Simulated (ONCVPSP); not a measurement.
## Ge (Z = 32): ONCV pseudisation with PBE, scalar-relativistic reference atom.

| Item | Value |
| --- | --- |
| Element | Ge |
| Generator | ONCVPSP 4.0.1 |
| Type | optimised norm-conserving Vanderbilt (ONCV) |
| Functional | PBE |
| Relativity | scalar-relativistic |
| Frozen core | [Ar] |
| Valence charge | 14 |
| Reference configuration | 3d10 4s2 4p2 |
| Partial waves | 4s: rc 1.35 bohr, ncon 4, nbas 7, qcut 6 1/bohr, 2 projectors, debl 2.8 Ha; 4p: rc 1.65 bohr, ncon 4, nbas 9, qcut 4 1/bohr, 2 projectors, debl 0.5 Ha; 3d: rc 1.30 bohr, ncon 5, nbas 10, qcut 12 1/bohr, 2 projectors, debl 2.7 Ha |
| Local potential | polynomial inside 1.15 bohr (lpopt 5, dvloc0 3 Ha) |
| Core correction | none |

Q: Does the generator finish with these settings?

A: No. ONCVPSP 4.0.1 stopped with "optimize: ERROR ps0norm > uunorm, code will stop": the continuity conditions at rc already need more norm inside rc than the all-electron wave has, so norm conservation cannot be met. It happened in the s channel.

Timing: the ONCVPSP run behind this lasted 0.25 s of wall time on one thread (processor not recorded).
